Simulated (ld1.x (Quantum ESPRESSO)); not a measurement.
nitrogen (N): ultrasoft pseudisation with PBE, fully relativistic reference atom.

The input file (ld1.x (Quantum ESPRESSO) 7.5):

```
&input
   title='N', zed=7., rel=2, dft='PBE', iswitch=3,
   config='[He] 2s2 2p2', rel_dist='average',
   nld=3, rlderiv=2.30, eminld=-4.0, emaxld=5.0, deld=0.02
 /
 &inputp
   pseudotype=3, tm=.true., lloc=-1, rcloc=1.35,
   nlcc=.false.,
   which_augfun='PSQ', rmatch_augfun=0.60,
   file_pseudopw='N.UPF', file_wfcaegen='ae.wfc', file_wfcncgen='nc.wfc', file_beta='beta', file_chi='chi', file_wfcusgen='us.wfc'
 /
4
2S  1  0   2.00   0.00  0.70  0.85  0.0
2S  1  0   0.00   2.90  0.70  0.85  0.0
2P  2  1   2.00   0.00  1.55  2.10  0.0
2P  2  1   0.00  -1.10  1.55  2.10  0.0
 &test
   configts(1)='2s2 2p2'
 /
```

Command:

```bash
ld1.x < N.in > N.out
```

Resulting log (shortened: banner, matrices, multipoles, cross overlaps and the repeated all-electron block are left out):

```
Program LD1 v.7.5
     --------------------------- All-electron run ----------------------------

     N
     dirac relativistic calculation

     atomic number is  7.00
     dft =PBE   lsd =0 sic =0 latt =0  beta=0.20 tr2=1.0E-14
     Exchange-correlation= PBE
                           (   1   4   3   4   0   0   0)
     mesh =1085 r(mesh) =  99.89202 a.u. xmin = -7.00 dx = 0.01250
     1 Ry =  13.60569312 eV, c = 137.03599908

     n l j   nl                  e(Ry)          e(Ha)          e(eV)
     Spin orbit split results
     1 0 0.5 1S 1( 2.00)       -29.5223       -14.7611      -401.6710
     2 0 0.5 2S 1( 2.00)        -2.3859        -1.1929       -32.4615
     2 1 0.5 2P 1( 0.67)        -1.5217        -0.7609       -20.7038
     2 1 1.5 2P 1( 1.33)        -1.5199        -0.7600       -20.6798
     Averaged results
     1 0     1S 1( 2.00)       -29.5223       -14.7611      -401.6710
     2 0     2S 1( 2.00)        -2.3859        -1.1929       -32.4615
     2 1     2P 1( 2.00)        -1.5205        -0.7603       -20.6878

     final scf error:  6.9E-15 reached in  23 iterations

     Etot =    -107.907662 Ry,     -53.953831 Ha,   -1468.158536 eV

     Ekin =     107.748061 Ry,      53.874031 Ha,    1465.987058 eV
     Encl =    -247.805760 Ry,    -123.902880 Ha,   -3371.569126 eV
     Eh   =      44.523218 Ry,      22.261609 Ha,     605.769246 eV
     Exc  =     -12.373182 Ry,      -6.186591 Ha,    -168.345713 eV

     normalization and overlap integrals

     s(1S/1S) =  1.000000  <r> =   0.2296  <r2> =    0.0713  r(max) =   0.1483
     s(2S/2S) =  1.000000  <r> =   1.2446  <r2> =    1.8543  r(max) =   0.9916
     s(2P/2P) =  1.000000  <r> =   1.2753  <r2> =    2.0607  r(max) =   0.9200
     s(2P/2P) =  1.000000  <r> =   1.2764  <r2> =    2.0642  r(max) =   0.9200

     ------------------------ End of All-electron run ------------------------

     --------------------- Generating US pseudopotential ---------------------

      Generating local potential from pseudized AE potential:
      Matching radius rcloc =   1.3500

      Local pseudo, rcloc= 1.355 Estimated cut-off energy=    12.75 Ry

     Fully relativistic calculation: |psi|^2

     Wfc 2S LC norm =  0.99992938 SC norm =  0.00006998 missing  0.00000063

     Wfc 2P LC norm =  0.99994098 SC norm =  0.00005881 missing  0.00000021

     Wfc 2P LC norm =  0.99994105 SC norm =  0.00005761 missing  0.00000133
      Wfc-us  2S rcutus= 0.843  Estimated cut-off energy=    60.10 Ry
      Wfc-us  2S rcutus= 0.843  Estimated cut-off energy=    68.89 Ry
      Wfc-us  2P rcutus= 2.126  Estimated cut-off energy=    18.12 Ry
      Wfc-us  2P rcutus= 2.126  Estimated cut-off energy=    18.11 Ry
      Wfc-us  2P rcutus= 2.126  Estimated cut-off energy=    25.12 Ry
      Wfc-us  2P rcutus= 2.126  Estimated cut-off energy=    25.05 Ry

     Q pseudized with Bessel functions
     Expected ecutrho=     640.3191 due to l1=  1   l2=  1

     ------------------- End of pseudopotential generation -------------------

     Computing logarithmic derivative in   2.30564
     Computing logarithmic derivative in   2.30564
     Computing the partial wave expansion
     R is outside the sphere for l=    0 j= 0.50
     R is outside the sphere for l=    0 j= 0.50
     R is outside the sphere for l=    1 j= 0.50
     R is outside the sphere for l=    1 j= 0.50
     R is outside the sphere for l=    1 j= 1.50
     R is outside the sphere for l=    1 j= 1.50

     ---------------------- Testing the pseudopotential ----------------------

     N
     dirac relativistic calculation

     atomic number is  7.00   valence charge is  5.00
     dft =PBE   lsd =0 sic =0 latt =0  beta=0.20 tr2=1.0E-14
     mesh =1085 r(mesh) =  99.89202 xmin = -7.00 dx = 0.01250

     n l  j  nl             e AE (Ry)       e PS (Ry)    De AE-PS (Ry)
     1 0 0.5 2S   1( 2.00)       -2.38588       -2.38589        0.00001
     2 1 0.5 2P   1( 0.67)       -1.52170       -1.52170       -0.00000
     2 1 1.5 2P   1( 1.33)       -1.51994       -1.51994        0.00000

     eps = 5.1E-18  iter =  4

     Etot =    -107.907662 Ry,     -53.953831 Ha,   -1468.158536 eV
     Etotps =   -18.326123 Ry,      -9.163061 Ha,    -249.339599 eV

     Ekin =       5.584922 Ry,       2.792461 Ha,      75.986732 eV
     Encl =     -36.071670 Ry,     -18.035835 Ha,    -490.780072 eV
     Ehrt =      11.585238 Ry,       5.792619 Ha,     157.625187 eV
     Ecxc =      -3.679525 Ry,      -1.839762 Ha,     -50.062484 eV
     Epseu=       4.254913 Ry,       2.127456 Ha,      57.891039 eV

     ---------------------- End of pseudopotential test ----------------------
```

Generation and configuration tests took about 1.5 s on one core of a shared server CPU.

Transferability test of the new file with ld1.x, input:

```
&input
   title='N', zed=7., rel=2, dft='PBE', iswitch=2,
   config='[He] 2s2 2p2', rel_dist='average'
 /
 &test
   file_pseudo='N.UPF', nconf=8,
   configts(1)='2s2 2p2',
   configts(2)='2s2 2p3',
   configts(3)='2s2 2p1',
   configts(4)='2s2 2p0',
   configts(5)='2s0 2p5',
   configts(6)='2s1 2p4',
   configts(7)='2s1 2p3',
   configts(8)='2s1 2p0'
 /
```

```bash
ld1.x < N.test.in > N.test.out
```

Pseudopotential blocks of its output, shortened (energy terms left out; the distinct warnings before each block abridged to one line each):

```
     ---------------------- Testing the pseudopotential ----------------------

     n l  j  nl             e AE (Ry)       e PS (Ry)    De AE-PS (Ry)
     1 0 0.5 2S   1( 2.00)       -2.38588       -2.38589        0.00001
     2 1 0.5 2P   1( 0.67)       -1.52170       -1.52170       -0.00000
     2 1 1.5 2P   1( 1.33)       -1.51994       -1.51994        0.00000

     eps = 5.1E-18  iter =  4

     Etot =    -107.907662 Ry,     -53.953831 Ha,   -1468.158535 eV
     Etotps =   -18.326123 Ry,      -9.163061 Ha,    -249.339599 eV

     ---------------------- End of pseudopotential test ----------------------

          ---------------------- Testing the pseudopotential ----------------------

     n l  j  nl             e AE (Ry)       e PS (Ry)    De AE-PS (Ry)
     1 0 0.5 2S   1( 2.00)       -1.36579       -1.36246       -0.00333
     2 1 0.5 2P   1( 1.00)       -0.52202       -0.52264        0.00063
     2 1 1.5 2P   1( 2.00)       -0.52061       -0.52124        0.00062

     eps = 2.9E-15  iter =  9

     Etot =    -108.906616 Ry,     -54.453308 Ha,   -1481.749995 eV
     Etotps =   -19.325596 Ry,      -9.662798 Ha,    -262.938129 eV
     dEtot_ae =      -0.998954 Ry
     dEtot_ps =      -0.999474 Ry,   Delta E=       0.000520 Ry

     ---------------------- End of pseudopotential test ----------------------

          ---------------------- Testing the pseudopotential ----------------------

     n l  j  nl             e AE (Ry)       e PS (Ry)    De AE-PS (Ry)
     1 0 0.5 2S   1( 2.00)       -3.61312       -3.61743        0.00432
     2 1 0.5 2P   1( 0.33)       -2.75845       -2.74951       -0.00894  !
     2 1 1.5 2P   1( 0.67)       -2.75626       -2.74736       -0.00890  !

     eps = 2.8E-16  iter =  9

     Etot =    -105.786949 Ry,     -52.893475 Ha,   -1439.304767 eV
     Etotps =   -16.208441 Ry,      -8.104220 Ha,    -220.527068 eV
     dEtot_ae =       2.120713 Ry
     dEtot_ps =       2.117682 Ry,   Delta E=       0.003031 Ry

     ---------------------- End of pseudopotential test ----------------------

          ---------------------- Testing the pseudopotential ----------------------

     n l  j  nl             e AE (Ry)       e PS (Ry)    De AE-PS (Ry)
     1 0 0.5 2S   1( 2.00)       -5.00701       -5.00359       -0.00342
     2 1 0.5 2P   1( 0.00)       -4.19692       -4.14758       -0.04935  !
     2 1 1.5 2P   1( 0.00)       -4.19424       -4.14504       -0.04920  !

     eps = 7.1E-15  iter = 14

     Etot =    -102.326461 Ry,     -51.163231 Ha,   -1392.222428 eV
     Etotps =   -12.774198 Ry,      -6.387099 Ha,    -173.801822 eV
     dEtot_ae =       5.581201 Ry
     dEtot_ps =       5.551924 Ry,   Delta E=       0.029277 Ry

     ---------------------- End of pseudopotential test ----------------------

          ---------------------- Testing the pseudopotential ----------------------

     n l  j  nl             e AE (Ry)       e PS (Ry)    De AE-PS (Ry)
     1 0 0.5 2S   1( 0.00)       -1.42866       -1.40830       -0.02036  !
     2 1 0.5 2P   1( 1.67)       -0.58108       -0.58130        0.00022
     2 1 1.5 2P   1( 3.33)       -0.57965       -0.57987        0.00023

     eps = 1.6E-15  iter = 11

     Etot =    -107.213133 Ry,     -53.606566 Ha,   -1458.708986 eV
     Etotps =   -17.656173 Ry,      -8.828087 Ha,    -240.224477 eV
     dEtot_ae =       0.694529 Ry
     dEtot_ps =       0.669949 Ry,   Delta E=       0.024580 Ry

     ---------------------- End of pseudopotential test ----------------------

          ---------------------- Testing the pseudopotential ----------------------

     n l  j  nl             e AE (Ry)       e PS (Ry)    De AE-PS (Ry)
     1 0 0.5 2S   1( 1.00)       -1.39866       -1.38737       -0.01129  !
     2 1 0.5 2P   1( 1.33)       -0.55283       -0.55411        0.00128
     2 1 1.5 2P   1( 2.67)       -0.55141       -0.55268        0.00128

     eps = 3.8E-15  iter = 10

     Etot =    -108.060826 Ry,     -54.030413 Ha,   -1470.242443 eV
     Etotps =   -18.488361 Ry,      -9.244181 Ha,    -251.546969 eV
     dEtot_ae =      -0.153164 Ry
     dEtot_ps =      -0.162239 Ry,   Delta E=       0.009074 Ry

     ---------------------- End of pseudopotential test ----------------------

          ---------------------- Testing the pseudopotential ----------------------

     n l  j  nl             e AE (Ry)       e PS (Ry)    De AE-PS (Ry)
     1 0 0.5 2S   1( 1.00)       -2.39415       -2.38544       -0.00871  !
     2 1 0.5 2P   1( 1.00)       -1.52896       -1.53290        0.00394
     2 1 1.5 2P   1( 2.00)       -1.52720       -1.53114        0.00394

     eps = 8.0E-15  iter =  7

     Etot =    -107.041775 Ry,     -53.520887 Ha,   -1456.377538 eV
     Etotps =   -17.466842 Ry,      -8.733421 Ha,    -237.648492 eV
     dEtot_ae =       0.865887 Ry
     dEtot_ps =       0.859281 Ry,   Delta E=       0.006607 Ry

     ---------------------- End of pseudopotential test ----------------------

          Warning: n=2, l=1 expected 0 nodes, found 1
     ---------------------- Testing the pseudopotential ----------------------

     n l  j  nl             e AE (Ry)       e PS (Ry)    De AE-PS (Ry)
     1 0 0.5 2S   1( 1.00)       -6.43644       -6.41990       -0.01653  !
     2 1 0.5 2P   1( 0.00)       -5.70338       -5.61379       -0.08959  !
     2 1 1.5 2P   1( 0.00)       -5.70016       -5.61086       -0.08930  !

     eps = 3.2E-15  iter = 12

     Etot =     -96.606879 Ry,     -48.303439 Ha,   -1314.403548 eV
     Etotps =    -7.063077 Ry,      -3.531538 Ha,     -96.098056 eV
     dEtot_ae =      11.300783 Ry
     dEtot_ps =      11.263046 Ry,   Delta E=       0.037737 Ry

     ---------------------- End of pseudopotential test ----------------------
```
